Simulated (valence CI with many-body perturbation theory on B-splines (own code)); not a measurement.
Which ion has this spectrum?

A relativistic CI+MBPT calculation for an atom or ion with 15 electrons gives these levels (eV):

```tsv
J	Parity	E	g
3/2	odd	0.0	1.32
3/2	even	296.0	0.77
5/2	even	515.0	1.18
3/2	odd	909.2	1.45
5/2	odd	923.5	1.18
1/2	odd	943.6	0.64
5/2	even	1151.3	1.44
3/2	even	1183.8	1.12
1/2	even	1190.7	1.89
5/2	even	1200.7	0.95
1/2	even	1205.8	0.29
3/2	even	1207.5	0.91
7/2	even	1215.8	1.00
5/2	even	1256.3	1.13
```

The energies are calculated, and their last digits are not significant.

Question: Which is it?
A. Pa76+
B. U77+
C. Fr72+
D. Th75+

Answer: D. Th75+, ground level (3s^2 3p1/2^2 3p3/2) J=3/2.

Time and hardware: the run behind this took 2.8 min of wall time on one thread of Arm Neoverse V1. The host was shared, so the time is rough.
